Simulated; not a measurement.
`[SiH3]C[CH2][GaH2]` + H–F → `[F][GaH2]` + `CC[SiH3]`  (ligand exchange at a Ga–C bond)

Program: an electronic-structure code. Geometries: PBE0-D4/def2-TZVP. ΔE: electronic, gas phase. CCSD(T)/CBS adds triple-zeta CCSD(T) − MP2 to the extrapolated MP2 energy (def2 sets, frozen cores). This one scheme is used for every species. DFT in def2-TZVPP. For Ga outer-core shells are correlated without core-valence functions, which leaves a few kJ/mol of doubt a bond. Scalar relativity is left out up to krypton. One conformer a species, not always the lowest.

Q: Is it downhill or uphill in electronic energy at CCSD(T)/CBS, and by how much? (Estimate.)

A: the program gave: Downhill: ΔE = -104.8 kJ/mol.

Q: What do these levels give: LDA (SPW92), B97M-V, B2PLYP, PBE-QIDH, r2SCAN0, MP2/def2-QZVPP? (Best estimate.)

A: Computed: LDA (SPW92) -94.8, B97M-V -128.0, B2PLYP -130.1, PBE-QIDH -112.4, r2SCAN0 -119.4, MP2/def2-QZVPP -105.8 kJ/mol.

Q: What do rigid-rotor, harmonic-oscillator terms from PBE0-D4/def2-TZVP frequencies (298.15 K, 1 bar) make of the CCSD(T)/CBS value? (Best estimate.)

A: the program gave: ΔZPE = +6.2 kJ/mol, ΔH = -100.6 kJ/mol, ΔS = 29 J/(mol·K), ΔG = -109.2 kJ/mol.

Largest T1 diagnostic among the species: 0.014.

From r2SCAN to r2SCAN0 (25 % exact exchange), in def2-TZVPP and without D4, ΔE moves by +3.0 kJ/mol. The D4 term adds +15.5 kJ/mol with B3LYP and +8.3 kJ/mol with PBE0; it sums over pairs of atoms, weighted by their polarisabilities, and B3LYP, whose exchange is more repulsive, gets the larger term. In def2-TZVPP, CCSD(T) changes the Hartree–Fock value by +46.3 kJ/mol (the triples alone add +5.1 kJ/mol) and MP2 changes it by +49.0 kJ/mol.

B3LYP here is the variant with VWN-RPA as its local correlation; programs differ in this.

Wall-clock times of runs on species here (2 to 13 atoms): PBE0-D4/def2-TZVPP single point (4 runs), 0.15 to 4.8 s each; B97M-V/def2-TZVPP single point (4 runs), 0.45 to 14 s each; MP2/def2-QZVPP single point (2 runs), 26 to 40 s each; PBE0-D4/def2-TZVP vibrational analysis (4 runs), 1.2 s to 3.8 min each. They ran on 2 to 4 threads of Arm Neoverse V1 (where recorded). Some hosts were shared with other jobs. The program was a development build.
